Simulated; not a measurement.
The numbers below are computed, except where a source is named.
The radium ion Ra85+, 3 electrons, occupied as [He] 2s1 (the NIST ground configuration).

Level of theory: Dirac Kohn-Sham, PBE, spin-unpolarised, spherical densities, point nucleus (a radial shooting solver on a logarithmic mesh with Libxc functionals).

Energy parts (hartree):
total: -9787.4672
kinetic: 12834.9641
electron-nucleus: -22731.5972
Hartree: 186.0136
exchange-correlation: -76.8476

Orbitals (lengths in bohr, moments of r in powers of bohr):
| orbital | occ. | eigenvalue (hartree) | <r> |
|---|---|---|---|
| 1s1/2 | 2 | -4271.228 | 0.01449 |
| 2s1/2 | 1 | -1079.510 | 0.05794 |

The highest occupied level is 2s1/2 at -29375 eV. For comparison, the ionisation energy in NIST's Atomic Spectra Database is 29479.8 eV (theoretical). In exact Kohn-Sham theory the highest level is minus the ionisation energy, but local and semilocal functionals leave it too shallow, through self-interaction and a potential that decays too fast; potentials with the right tail come closer. Summed over all electrons, <r^2> = 0.004616 bohr^2, which gives a Langevin (diamagnetic) susceptibility term of -0.00366 x 10^-6 cm^3/mol.

Beside tabulated values, note that spin-unpolarised runs miss the spin-polarisation part of the exchange energy of open shells.

Timing: the calculation behind this needed 0.02 s on one thread (processor not recorded).
